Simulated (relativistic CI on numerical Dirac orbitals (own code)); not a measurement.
## Sensitivity of the levels of Th LXXVII to α and to the nuclear radius

These numbers are calculated, not measured: Dirac-Coulomb-Breit CI, separate exchange-only KLI orbitals for each configuration, derivatives by finite differences, unscaled Slater integrals, QED left out (own radial code, finite nucleus).

Configurations in the expansion (outside the closed core [Ne]): 3s2 3p2, 3s2 3p 3d, 3s 3p3, 3s2 3d2, 3p4, 3s 3p2 3d, 3p2 3d2, 3s 3p 3d2. Levels of other configurations are missing.

With x = (α/α₀)² − 1 an excitation energy changes as ω = ω₀ + qx; K = 2q/ω₀ is the relative enhancement. Terms are leading LS components, so labels can repeat. The field-shift factor is F = δν/δ⟨r²⟩ for the transition from the lowest level.

Lowest level 3s2 3p2 3P_0.

```
          Level  ω₀ (cm⁻¹)   q (cm⁻¹)     K  F (GHz/fm²)
   3s2 3p2 3P_1    7425252  1.037e+07  2.79        -4160
   3s2 3p2 1D_2    7517821  1.036e+07  2.75        -4180
   3s 3p3 3P°_2    9405189  1.108e+07  2.36       -37800
   3s 3p3 3D°_1    9651819  1.093e+07  2.27       -28700
3s2 3p 3d 3F°_2    9726269  1.053e+07  2.17        -4600
3s2 3p 3d 3D°_1   10264076  1.081e+07  2.11       -14300
3s2 3p 3d 3P°_2   11551721  1.225e+07  2.12        -4370
3s2 3p 3d 3F°_3   11573972  1.226e+07  2.12        -3950
 3s 3p2 3d 3D_1   11744661  1.128e+07  1.92       -38600
 3s 3p2 3d 3D_2   11825535   1.13e+07  1.91       -38700
 3s 3p2 3d 3D_3   13525281    1.3e+07  1.92       -38500
 3s 3p2 3d 3D_2   13675403  1.304e+07  1.91       -38700
   3s2 3p2 3P_2   15025644  2.077e+07  2.76        -8680
   3s2 3p2 1S_0   15237224  2.078e+07  2.73        -8680
   3s 3p3 3D°_2   16711653   2.14e+07  2.56       -41100
   3s 3p3 3D°_3   16925041  2.142e+07  2.53       -41100
   3s 3p3 3P°_0   17012906  2.134e+07  2.51       -35900
   3s 3p3 1D°_2   17160459  2.124e+07  2.48       -28800
   3s 3p3 3P°_1   17190832  2.132e+07  2.48       -33100
   3s 3p3 3P°_1   17331107  2.148e+07  2.48       -42400
3s2 3p 3d 3F°_3   17564291  2.098e+07  2.39        -9560
3s2 3p 3d 3P°_0   17663756  2.112e+07  2.39       -15200
3s2 3p 3d 3P°_1   17664844  2.117e+07   2.4       -18400
```

At this charge energies of transitions that change n are usually good to better than 1 %, and those within a shell (Δn = 0) to a few per cent.
